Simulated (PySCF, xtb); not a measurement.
B(H)3(HOMe) (CH7BO), SMILES B.CO (of its parts, which are bonded in the computed structure), neutral, multiplicity 1.

Coordinates come from a PBE-D3(BJ)/def2-TZVP optimisation.

The numbers are results of IEF-PCM-M06-2X/def2-SVP run with PySCF, not measurements.

The values are the electrostatic part of the solvation free energy, E(continuum) − E(gas) at the gas-phase geometry, in a cavity of scaled van der Waals radii (PySCF's table); cavitation and dispersion terms are not included. In vacuum the orbital gap is 10.48 eV. The dipole moment in vacuum is 4.96 D.

Computed values in water (ε = 78.36), 1-octanol (ε = 9.86), chloroform (ε = 4.71):
| solvent | ε | ΔG(elec) (kcal/mol) | dipole (D) | gap (eV) |
|---|---|---|---|---|
| water | 78.36 | -10.2 | 5.85 | 11.62 |
| 1-octanol | 9.86 | -8.8 | 5.73 | 11.49 |
| chloroform | 4.71 | -7.3 | 5.60 | 11.34 |

For comparison, GFN2-xTB/ALPB(water) (xtb, at the GFN2-xTB geometry, all terms of that model) gives -11.1 kcal/mol.
